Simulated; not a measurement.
Species: Sg. Configuration: [Rn] 5f14 6d5 7s1 (not the ground configuration).

Calculated with a radial shooting solver on a logarithmic mesh with Libxc functionals: scalar-relativistic Kohn-Sham, r2SCAN, spin-polarised, spherical densities, finite nucleus; open shells are filled with parallel spins first (spin-orbit coupling, left out, can overturn this in heavy ions); meta-GGA in the generalised Kohn-Sham scheme; Fermi nuclear charge, rms radius 5.97 fm (estimated from 0.836 A^(1/3) + 0.57 fm).

Energy parts (eV):
total: -1100959.99
kinetic: 1394892.77
electron-nucleus: -2878715.17
Hartree: 399579.47
exchange-correlation: -16717.06

Orbitals (lengths in bohr, moments of r in powers of bohr; r(90%) holds 90 % of the orbital's charge):
orbital	occ.	eigenvalue (eV)	<1/r>	<r^2>	<r^4>	r(90%)
1s up	1	-165868.3	163.2	0.0001702	8.802e-08	0.0205
1s down	1	-165868.3	163.2	0.0001702	8.802e-08	0.0205
2s up	1	-32918.55	38.59	0.002492	0.00001112	0.0718
2s down	1	-32918.41	38.59	0.002492	0.00001112	0.0718
2p up	3	-25654.01	29.10	0.002455	0.00001217	0.0734
2p down	3	-25653.89	29.10	0.002455	0.00001217	0.0734
3s up	1	-8694.649	13.95	0.01607	0.0003922	0.174
3s down	1	-8694.644	13.95	0.01607	0.0003922	0.174
3p up	3	-6733.844	11.36	0.01853	0.0005381	0.189
3p down	3	-6733.835	11.36	0.01853	0.0005381	0.189
3d up	5	-5395.927	10.31	0.01570	0.0004281	0.179
3d down	5	-5395.859	10.31	0.01570	0.0004281	0.179
4s up	1	-2406.555	6.107	0.07220	0.007422	0.361
4s down	1	-2406.469	6.107	0.07220	0.007422	0.361
4p up	3	-1768.979	5.123	0.08851	0.01134	0.402
4p down	3	-1768.916	5.123	0.08851	0.01133	0.402
4d up	5	-1256.707	4.600	0.09558	0.01386	0.425
4d down	5	-1256.620	4.600	0.09557	0.01386	0.425
4f up	7	-760.0944	4.249	0.08824	0.01326	0.421
4f down	7	-760.0082	4.249	0.08823	0.01326	0.421
5s up	1	-583.0508	2.846	0.2880	0.1152	0.714
5s down	1	-582.7934	2.846	0.2881	0.1153	0.714
5p up	3	-376.2555	2.381	0.3776	0.2016	0.822
5p down	3	-376.0583	2.380	0.3778	0.2017	0.822
5d up	5	-194.9440	2.020	0.4970	0.3674	0.957
5d down	5	-194.7863	2.020	0.4967	0.3664	0.957
5f up	7	-28.4802	1.516	0.8974	1.546	1.35
5f down	7	-27.9630	1.528	0.8702	1.401	1.32
6s up	1	-90.5644	1.234	1.330	2.545	1.55
6s down	1	-89.6657	1.247	1.303	2.419	1.53
6p up	3	-40.6619	0.9338	2.186	7.251	2.02
6p down	3	-38.2693	0.9585	2.074	6.405	1.95
6d up	5	-4.1097	0.5477	6.723	89.67	3.74
7s up	1	-7.7267	0.4289	9.815	149.2	4.31

The highest occupied level is 6d up at -4.110 eV. Spin moment in Bohr magnetons: 6. Summed over all electrons, <r^2> = 82.21 bohr^2, which gives a Langevin (diamagnetic) susceptibility term of -65.1 x 10^-6 cm^3/mol. The electron density at the nucleus is 2.34e+07 e/bohr^3 (large components only). The spin density at the nucleus is 624.6 e/bohr^3 (1s 3.5, 2s -8.4, 3s 5.5, 4s 9.3, 5s 2.7, 6s -152.0, 7s 764.1).

The calculation behind this took 0.34 s of wall time on one thread (processor not recorded).
